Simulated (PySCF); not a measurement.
Level of theory: PBE-D3(BJ)/def2-TZVP // B3LYP-D3(BJ)/def2-TZVP (PySCF). All species are isolated molecules in the gas phase. Excitations are Tamm–Dancoff values on a coarser integration grid. The basis has no diffuse functions, so Rydberg states are missing or too high.

Reference species (SMILES): `CC1(C)C=C1` (neutral, multiplicity 1).

```
Item                      Value
----------------------  -------
T1 excitation (TDA)     4.21 eV
S1 oscillator strength    0.004
```

Changed species: `C=C1CCC1`.

Q: Give the shifts of the T1 excitation (TDA) and S1 oscillator strength.

A: the T1 excitation (TDA) rises by 0.02 eV, to 4.23 eV; the S1 oscillator strength stays essentially unchanged.
